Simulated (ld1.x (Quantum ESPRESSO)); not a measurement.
## u(r) = r·R(r): atom against pseudo-atom (Th)

Columns: radius, all-electron u(r) and pseudo u(r) of the 5f shell (level -3.99 eV) of thorium in the configuration [Xe] 4f14 5d10 6s2 5f0 6p6 6d2 7s2 7p0; LDA (PZ), scalar-relativistic, TM scheme, ld1.x (Quantum ESPRESSO) 7.5.

| r (bohr) | all-electron | pseudo |
| --- | --- | --- |
| 0.190 | 0.3553 | -0.0112 |
| 0.380 | 0.2035 | -0.1315 |
| 0.570 | -0.2757 | -0.4007 |
| 0.760 | -0.6235 | -0.6597 |
| 0.950 | -0.7921 | -0.7984 |
| 1.140 | -0.8374 | -0.8375 |
| 1.330 | -0.8135 | -0.8135 |
| 1.520 | -0.7554 | -0.7554 |
| 1.710 | -0.6834 | -0.6834 |
| 1.900 | -0.6086 | -0.6086 |
| 2.090 | -0.5369 | -0.5369 |
| 2.280 | -0.4711 | -0.4711 |
| 2.470 | -0.4121 | -0.4121 |
| 2.660 | -0.3601 | -0.3601 |
| 2.850 | -0.3146 | -0.3146 |
| 3.040 | -0.2750 | -0.2750 |
| 3.230 | -0.2407 | -0.2407 |
| 3.420 | -0.2110 | -0.2110 |
| 3.610 | -0.1851 | -0.1851 |
| 3.800 | -0.1627 | -0.1627 |
| 3.990 | -0.1431 | -0.1431 |
| 4.180 | -0.1261 | -0.1261 |
| 4.370 | -0.1112 | -0.1112 |
| 4.560 | -0.0982 | -0.0982 |
| 4.750 | -0.0868 | -0.0868 |
| 4.940 | -0.0768 | -0.0768 |

Question: How many radial nodes do the two functions have?

Answer: The all-electron 5f function has n − l − 1 = 1; the pseudo-wave has 0, since the states of the same l below it are removed with the core.

Question: At about which radius was the pseudo-wave matched?

Answer: 1.25 bohr, where the columns begin to agree (steps of 0.19 bohr).

Question: Where does each function peak?

Answer: Outermost all-electron maximum near 1.14 bohr, pseudo maximum near 1.14 bohr (to the table’s step).

Question: Is the pseudo-wave norm-conserving?

Answer: Yes: the TM scheme keeps the norm inside the radius equal to the all-electron one, which fixes the energy derivative of the logarithmic derivative at the level.

Timing: the calculation behind this took 3.1 s (wall time) on one thread (processor not recorded).
